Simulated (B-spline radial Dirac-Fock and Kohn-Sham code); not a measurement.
# The N7-O45O45 Auger spectrum of Cf³⁺

System: Cf³⁺, configuration [Rn] 5f7 6d2 (an excited configuration).

Input file task.json (cfg lists n, l and occupation; rrms is the nuclear radius in fm):

```json
{"items": [{
  "Z": 98,
  "q": 3,
  "cfg": [[1, 0, 2], [2, 0, 2], [2, 1, 6], [3, 0, 2], [3, 1, 6], [3, 2, 10], [4, 0, 2], [4, 1, 6], [4, 2, 10], [4, 3, 14], [5, 0, 2], [5, 1, 6], [5, 2, 10], [5, 3, 7], [6, 0, 2], [6, 1, 6], [6, 2, 2]],
  "A": 251,
  "rrms": 5.8435,
  "do": ["binding", "quiet", "double"]
}]}
```

Launch: `python xray_run.py task.json out`

Level of theory: Dirac-Fock (average of configuration) total-energy differences with a finite nucleus, the Breit interaction including its frequency dependence, and self-energy and vacuum-polarisation corrections; a radial B-spline solver. The two-hole levels come from diagonalising the Coulomb interaction among the jj configurations; intensities are independent-particle Coulomb rates. Kinetic energies are from the vacuum level. Electron correlation is not included. Open outer shells are spectators and are not coupled to the holes.

```csv
kinetic energy (eV),J,leading jj holes (weight),leading LS term (weight),intensity (%)
169.5,0,O4O4 (0.98),¹S0 (0.55),3.5
175.5,2,O4O4 (0.99),³F2 (0.57),3.0
185.8,4,O4O5 (0.99),¹G4 (0.88),51.2
186.3,1,O4O5 (1.00),³P1 (1.00),0.0
187.3,2,O4O5 (0.99),³P2 (0.51),4.5
189.6,3,O4O5 (1.00),³F3 (1.00),6.7
195.2,0,O5O5 (0.98),³P0 (0.55),1.3
199.7,2,O5O5 (1.00),¹D2 (0.49),8.8
201.8,4,O5O5 (0.99),³F4 (0.88),20.9
```

The strongest line, by its leading LS label ¹G4, lies at 185.8 eV. The mean weight of the leading component is 0.99 in jj and 0.72 in LS coupling, so jj labels describe these levels better.

Values without a named source are computed, but for edge energies of neutral atoms, which are taken from tables.
